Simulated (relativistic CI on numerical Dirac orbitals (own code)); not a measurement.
# Level scheme of Lv25+

Method of calculation: Dirac-Coulomb-Breit CI, orbitals from a KLI potential per configuration, model QED (radiative potential, 1s self-energy scaled to tabulated hydrogen-like ionisation energies up to Z = 110 and extrapolated), unscaled Slater integrals (own radial code, finite nucleus).

CI space (outside the closed core [Xe] 4f14 5d10 6p6): 5f⁵6s², 5f⁷, 5f⁶6s, 5f⁶7s, 5f⁴6s²7s, 5f⁵6s7s, 5f³6s²7s². Levels of other configurations are missing.

The lowest level is 5f⁵6s² ⁴G°5/2, with 35 % of that term; Hund's rules for 5f⁵6s² give ⁶H° with J = 5/2, of which the calculation keeps J, while another term leads.

| No. | Configuration | Term | J | E (cm⁻¹) | % | Landé g | jj configuration (%) |
| --- | --- | --- | --- | --- | --- | --- | --- |
| 1 | 5f⁵6s² | ⁴G° | 5/2 | 0.0 | 35 | 0.736 | 5f5/2^5 (95) |
| 2 | 5f⁵6s² | ⁶H° | 7/2 | 64239.2 | 43 | 0.967 | 5f5/2^4 5f7/2 (95) |
| 3 | 5f⁵6s² | ⁶H° | 5/2 | 70142.7 | 32 | 0.914 | 5f5/2^4 5f7/2 (92) |
| 4 | 5f⁵6s² | ⁴F° | 3/2 | 73690.8 | 37 | 0.844 | 5f5/2^4 5f7/2 (96) |
| 5 | 5f⁵6s² | ⁶F° | 1/2 | 81421.5 | 40 | -0.104 | 5f5/2^4 5f7/2 (92) |
| 6 | 5f⁵6s² | ²L° | 15/2 | 88188.3 | 28 | 0.993 | 5f5/2^4 5f7/2 (98) |
| 7 | 5f⁵6s² | ⁶H° | 9/2 | 88488.6 | 28 | 1.008 | 5f5/2^4 5f7/2 (87) |
| 8 | 5f⁵6s² | ⁴I° | 11/2 | 95291.1 | 22 | 1.006 | 5f5/2^4 5f7/2 (91) |
| 9 | 5f⁵6s² | ⁴L° | 13/2 | 98729.7 | 21 | 0.998 | 5f5/2^4 5f7/2 (91) |
| 10 | 5f⁵6s² | ⁶F° | 7/2 | 102101.3 | 22 | 1.095 | 5f5/2^4 5f7/2 (79) |
| 11 | 5f⁵6s² | ⁴G° | 9/2 | 113668.3 | 17 | 1.101 | 5f5/2^4 5f7/2 (81) |
| 12 | 5f⁵6s² | ⁴P° | 5/2 | 121690.1 | 19 | 1.280 | 5f5/2^4 5f7/2 (82) |
| 13 | 5f⁵6s² | ⁴G° | 11/2 | 127035.3 | 25 | 1.128 | 5f5/2^4 5f7/2 (80) |
| 14 | 5f⁵6s² | ⁴P° | 3/2 | 132431.2 | 27 | 1.537 | 5f5/2^4 5f7/2 (91) |
| 15 | 5f⁵6s² | ⁶H° | 9/2 | 145931.5 | 31 | 1.019 | 5f5/2^3 5f7/2^2 (88) |
| 16 | 5f⁵6s² | ⁶F° | 5/2 | 148454.7 | 32 | 0.911 | 5f5/2^3 5f7/2^2 (93) |
| 17 | 5f⁵6s² | ⁴F° | 3/2 | 153821.4 | 48 | 0.751 | 5f5/2^3 5f7/2^2 (95) |
| 18 | 5f⁵6s² | ⁴M° | 15/2 | 154510.9 | 35 | 1.065 | 5f5/2^3 5f7/2^2 (97) |
| 19 | 5f⁵6s² | ⁶H° | 11/2 | 154860.8 | 41 | 1.040 | 5f5/2^3 5f7/2^2 (85) |
| 20 | 5f⁵6s² | ²P° | 1/2 | 156855.2 | 53 | 0.228 | 5f5/2^3 5f7/2^2 (91) |
| 21 | 5f⁵6s² | ²G° | 7/2 | 157119.4 | 24 | 1.027 | 5f5/2^3 5f7/2^2 (81) |
| 22 | 5f⁵6s² | ⁴L° | 13/2 | 158627.6 | 33 | 1.053 | 5f5/2^3 5f7/2^2 (89) |
| 23 | 5f⁶(5D)6s | ⁶D | 1/2 | 160395.9 | 35 | 2.654 | 5f5/2^6 6s (90) |
| 24 | 5f⁵6s² | ⁴M° | 17/2 | 163164.4 | 54 | 1.019 | 5f5/2^3 5f7/2^2 (99) |
| 25 | 5f⁵6s² | ⁴G° | 7/2 | 167543.3 | 34 | 1.040 | 5f5/2^3 5f7/2^2 (83) |
| 26 | 5f⁵6s² | ²D° | 5/2 | 168737.2 | 18 | 1.131 | 5f5/2^3 5f7/2^2 (80) |
| 27 | 5f⁵6s² | ⁶F° | 9/2 | 171330.5 | 30 | 1.078 | 5f5/2^3 5f7/2^2 (79) |
| 28 | 5f⁵6s² | ⁴D° | 7/2 | 171775.1 | 26 | 1.270 | 5f5/2^4 5f7/2 (62) |
| 29 | 5f⁵6s² | ⁴L° | 15/2 | 175483.4 | 49 | 1.006 | 5f5/2^3 5f7/2^2 (96) |
| 30 | 5f⁵6s² | ⁴H° | 9/2 | 175483.8 | 32 | 1.038 | 5f5/2^3 5f7/2^2 (92) |
| 31 | 5f⁵6s² | ⁴P° | 3/2 | 176125.0 | 36 | 1.542 | 5f5/2^3 5f7/2^2 (91) |
| 32 | 5f⁵6s² | ²N° | 19/2 | 178094.7 | 36 | 1.033 | 5f5/2^3 5f7/2^2 (95) |
| 33 | 5f⁵6s² | ⁴I° | 11/2 | 179459.0 | 24 | 1.038 | 5f5/2^3 5f7/2^2 (93) |
| 34 | 5f⁵6s² | ²N° | 21/2 | 179767.1 | 46 | 1.035 | 5f5/2^3 5f7/2^2 (98) |
| 35 | 5f⁵6s² | ⁴K° | 13/2 | 180902.1 | 41 | 1.001 | 5f5/2^3 5f7/2^2 (95) |
| 36 | 5f⁵6s² | ²M° | 17/2 | 181358.0 | 51 | 1.002 | 5f5/2^3 5f7/2^2 (98) |
| 37 | 5f⁵6s² | ²K° | 13/2 | 183108.6 | 32 | 1.026 | 5f5/2^3 5f7/2^2 (96) |
| 38 | 5f⁵6s² | ⁶F° | 11/2 | 186484.1 | 27 | 1.101 | 5f5/2^3 5f7/2^2 (72) |
| 39 | 5f⁵6s² | ⁴F° | 9/2 | 186671.5 | 23 | 1.059 | 5f5/2^3 5f7/2^2 (93) |
| 40 | 5f⁵6s² | ⁴G° | 5/2 | 186774.4 | 38 | 0.855 | 5f5/2^3 5f7/2^2 (90) |
| 41 | 5f⁵6s² | ⁴G° | 5/2 | 194819.1 | 38 | 1.116 | 5f5/2^3 5f7/2^2 (92) |
| 42 | 5f⁵6s² | ⁴D° | 7/2 | 195009.2 | 23 | 1.113 | 5f5/2^3 5f7/2^2 (83) |
| 43 | 5f⁵6s² | ²K° | 15/2 | 195075.4 | 39 | 1.073 | 5f5/2^3 5f7/2^2 (94) |
| 44 | 5f⁵6s² | ²H° | 11/2 | 199531.1 | 38 | 1.003 | 5f5/2^3 5f7/2^2 (92) |
| 45 | 5f⁵6s² | ²D° | 3/2 | 200651.3 | 27 | 1.273 | 5f5/2^3 5f7/2^2 (95) |
| 46 | 5f⁵6s² | ⁴H° | 7/2 | 201407.0 | 29 | 0.933 | 5f5/2^3 5f7/2^2 (91) |
| 47 | 5f⁵6s² | ²H° | 11/2 | 205906.0 | 33 | 1.065 | 5f5/2^3 5f7/2^2 (91) |
| 48 | 5f⁵6s² | ⁴F° | 9/2 | 206050.7 | 25 | 1.044 | 5f5/2^3 5f7/2^2 (85) |
| 49 | 5f⁵6s² | ²D° | 5/2 | 206921.1 | 35 | 1.195 | 5f5/2^3 5f7/2^2 (95) |
| 50 | 5f⁵6s² | ⁴G° | 7/2 | 207014.6 | 29 | 1.125 | 5f5/2^3 5f7/2^2 (85) |
| 51 | 5f⁵6s² | ²I° | 13/2 | 209873.8 | 29 | 1.050 | 5f5/2^3 5f7/2^2 (92) |
| 52 | 5f⁶(5D)6s | ⁶D | 3/2 | 215670.9 | 46 | 1.827 | 5f5/2^5 5f7/2 6s (89) |
| 53 | 5f⁵6s² | ⁴P° | 1/2 | 219808.1 | 51 | 1.455 | 5f5/2^3 5f7/2^2 (95) |
| 54 | 5f⁵6s² | ⁴D° | 3/2 | 220191.5 | 34 | 1.105 | 5f5/2^3 5f7/2^2 (80) |
| 55 | 5f⁵6s² | ⁴G° | 9/2 | 223568.3 | 21 | 1.026 | 5f5/2^3 5f7/2^2 (81) |
| 56 | 5f⁵6s² | ⁶P° | 7/2 | 224615.7 | 35 | 1.219 | 5f5/2^3 5f7/2^2 (70) |
| 57 | 5f⁵6s² | ⁶H° | 13/2 | 224839.4 | 26 | 1.102 | 5f5/2^3 5f7/2^2 (55) |
| 58 | 5f⁵6s² | ⁴I° | 11/2 | 228074.5 | 26 | 1.083 | 5f5/2^2 5f7/2^3 (66) |
| 59 | 5f⁵6s² | ⁶H° | 15/2 | 231283.6 | 37 | 1.099 | 5f5/2^2 5f7/2^3 (87) |
| 60 | 5f⁵6s² | ⁴K° | 17/2 | 234927.8 | 50 | 1.088 | 5f5/2^3 5f7/2^2 (65) |
| 61 | 5f⁶(5D)6s | ⁴D | 1/2 | 239258.0 | 34 | 1.233 | 5f5/2^5 5f7/2 6s (83) |
| 62 | 5f⁵6s² | ⁴G° | 5/2 | 239488.6 | 34 | 0.898 | 5f5/2^2 5f7/2^3 (90) |
| 63 | 5f⁵6s² | ²K° | 13/2 | 239515.5 | 22 | 1.056 | 5f5/2^2 5f7/2^3 (52) |
| 64 | 5f⁵6s² | ²G° | 9/2 | 239914.9 | 26 | 1.035 | 5f5/2^3 5f7/2^2 (70) |
| 65 | 5f⁵6s² | ⁴H° | 11/2 | 240101.0 | 20 | 1.073 | 5f5/2^3 5f7/2^2 (56) |
| 66 | 5f⁵6s² | ⁴H° | 7/2 | 240672.2 | 30 | 1.032 | 5f5/2^2 5f7/2^3 (86) |
| 67 | 5f⁶(7F)6s | ⁸F | 5/2 | 243656.4 | 37 | 1.521 | 5f5/2^5 5f7/2 6s (66) |
| 68 | 5f⁵6s² | ⁴G° | 9/2 | 245816.7 | 25 | 1.105 | 5f5/2^2 5f7/2^3 (70) |
| 69 | 5f⁵6s² | ⁴K° | 15/2 | 245831.6 | 38 | 1.076 | 5f5/2^2 5f7/2^3 (56) |
| 70 | 5f⁵6s² | ⁴M° | 19/2 | 248395.0 | 60 | 1.043 | 5f5/2^2 5f7/2^3 (97) |

Energies count from the lowest computed level; ° marks odd parity. Percentages are summed over parent terms; the parents shown are those of the largest component, closed shells are left out there. Filled j subshells are mostly left out of the jj labels.

The mean weight of the leading LS term, summed over parents, in these 70 levels is 33 %, and that of the leading jj configuration (from the same eigenvectors) 85 %, so jj coupling describes them better and the LS labels are nominal.

At this charge transitions that keep the count of f electrons are usually good to a few per cent. Terms inside the open d or f shell come out 10 to 20 % too wide with unscaled integrals. Levels that differ in their count of f electrons can be misplaced by several ten thousand cm⁻¹, since the correlation energy of f electrons is missing or only estimated; rates across such gaps can be off by orders of magnitude.

LS names give the leading component of a level, which can be under half, so a name can repeat, a term be missing and a line seem to break the LS rules.

The calculation behind this took 1.2 s on one thread (processor not recorded).
